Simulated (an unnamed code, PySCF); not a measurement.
Barrier from R1 to the saddle point P1, each structure at its B3LYP-D3(BJ)/def2-TZVP stationary point, reached from a drawn start; harmonic modes at that level show the others as minima.
R1, F2H2 (SMILES F.F) (charge 0, multiplicity 1):
```xyz
4

F      0.000    -0.240    -1.653
H      0.000    -0.365    -0.730
F      0.000    -0.143     1.062
H      0.000     0.748     1.320
```
P1, F2H2, a first-order saddle point (one imaginary mode, 200i cm⁻¹) (charge 0, multiplicity 1):
```xyz
4

F     -0.75040    -1.09571     0.00001
F      0.75040     1.09571     0.00001
H     -1.02545    -0.20810    -0.00001
H      1.02545     0.20810    -0.00001
```

P less R. No zero-point or thermal terms. One arrangement of each flexible species, with no search for the lowest. No counterpoise correction. No path was followed down from the saddle.

Correlated levels freeze the cores.

Run with the unnamed code; PySCF for the D3/D4 terms. Each number belongs to the level named beside it.

| level | barrier height (meV) |
|---|---|
| HF/aug-cc-pVQZ | 48.8 |
| revPBE-D3(BJ)/def2-TZVPPD | 45.9 |
| PBE0-D3(BJ)/def2-TZVPPD | 50.0 |
| BHLYP-D4/def2-TZVPPD | 51.7 |
| CAM-B3LYP-D3(BJ)/def2-TZVPPD | 51.4 |
| B2PLYP/def2-TZVPPD | 51.5 |
| SCS-MP2/aug-cc-pVTZ | ? |
| SCS-MP2/aug-cc-pVQZ | ? |
| CCSD(T)/aug-cc-pVQZ | ? |

Q: Some entries are withheld; supply them.

A: 
- SCS-MP2/aug-cc-pVTZ, barrier height (meV): 46.6
- SCS-MP2/aug-cc-pVQZ, barrier height (meV): 48.1
- CCSD(T)/aug-cc-pVQZ, barrier height (meV): 46.1
